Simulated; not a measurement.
Hs V, configuration [Kr] 4d10 4f14 5s1 5p6 5d10 5f14 6s2 6p6 6d4 7s1 (not the ground configuration). Calculated with a radial shooting solver on a logarithmic mesh with Libxc functionals: Dirac Kohn-Sham, PBE, spin-unpolarised, spherical densities, finite nucleus; open shells are shared between the two j in proportion to 2j + 1; Fermi nuclear charge, rms radius 5.97 fm (estimated from 0.836 A^(1/3) + 0.57 fm). Some entries of the table are withheld. Estimate them.

orbital  occ.  eigenvalue (eV)  r(max) (bohr)  <r^2> (bohr^2)
1s1/2       2        -173543.6       0.005810       0.0001601
2s1/2       2              (1)        0.03715        0.002289
2p1/2       2        -33740.77        0.02481        0.001497
2p3/2       4        -24907.90        0.03611        0.002647
3s1/2       2        -9237.696         0.1064         0.01503
3p1/2       2        -8779.143        0.09709         0.01319
3p3/2       4        -6661.586         0.1191         0.01916
3d3/2       4        -5941.907        0.09030         0.01408
3d5/2       6        -5563.517        0.09579         0.01561
4s1/2       2        -2622.114         0.2355         0.06778
4p1/2       2        -2400.701         0.2299         0.06604
4p3/2       4        -1806.222         0.2705         0.09044
4d3/2       4        -1460.184            (2)             (3)
4d5/2       6        -1360.433            (4)             (5)
4f5/2       6        -905.2775         0.2198         0.08130
4f7/2       8        -876.3849         0.2243         0.08444
5s1/2       1        -692.7131         0.4715          0.2654
5p1/2       2        -595.8867         0.4771             (6)
5p3/2       4        -429.6051         0.5542             (7)
5d3/2       4        -287.8785         0.5760          0.4324
5d5/2       6        -263.6346         0.5984          0.4691
6s1/2       2        -154.4707         0.9470           1.140
6p1/2       2        -121.0999          1.001           1.321
5f5/2       6              (8)            (9)          0.6925
5f7/2       8             (10)           (11)          0.7261
6p3/2       4         -88.2160          1.191           1.909
6d3/2     1.6         -49.5145          1.432           3.063
6d5/2     2.4         -46.5438          1.503           3.373
7s1/2       1         -44.6022          2.081           5.592

Answer. 
(1) 2s1/2 eigenvalue (eV): -34688.96
(2) 4d3/2 r(max) (bohr): 0.2566
(3) 4d3/2 <r^2> (bohr^2): 0.08646
(4) 4d5/2 r(max) (bohr): 0.2673
(5) 4d5/2 <r^2> (bohr^2): 0.09353
(6) 5p1/2 <r^2> (bohr^2): 0.2771
(7) 5p3/2 <r^2> (bohr^2): 0.3770
(8) 5f5/2 eigenvalue (eV): -99.0315
(9) 5f5/2 r(max) (bohr): 0.6560
(10) 5f7/2 eigenvalue (eV): -94.2514
(11) 5f7/2 r(max) (bohr): 0.6689

Cost: the run behind this took 0.23 s of wall time on one thread (processor not recorded).
